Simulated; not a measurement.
Consider the redistribution: `CN[SiH2]N` + `[CH3][Al]([OH])[AlH2]` → `CN[SiH2][AlH2]` + `[CH3][Al]([NH2])[OH]`.

Isolated molecules relaxed with PBE0-D4/def2-TZVP; ΔE leaves out vibrations. CCSD(T)/CBS is the MP2 limit (def2-TZVPP, def2-QZVPP) plus CCSD(T) − MP2 in def2-TZVPP, frozen cores. DFT in def2-TZVPP. Each species was taken in one conformer, which may not be the lowest.

```tsv
level	ΔE (kJ/mol)
PBE	-18.9
SCS-MP2/def2-TZVPP	-18.7
```

**Question.** What does CCSD(T)/CBS give? (Estimate.)

**Answer.** Computed: -19.8 kJ/mol. The listed levels differ from it by 0.9, 1.1 kJ/mol.

Largest T1 diagnostic among the species: 0.012.

In def2-TZVPP, CCSD(T) changes the Hartree–Fock value by −6.8 kJ/mol (the triples alone add −0.7 kJ/mol) and MP2 changes it by −8.3 kJ/mol.

CCSD(T)/CBS has its own doubt, a few kJ/mol and more with outer-core shells, so smaller differences from it don't rank the levels.

Wall times of runs on species here: PBE0-D4/def2-TZVP vibrational analysis (3 runs), 99 s to 2.6 min each. They ran on 2 to 4 threads of AMD EPYC 7B13 or Arm Neoverse V1 (where recorded). Some shared hosts; development build.
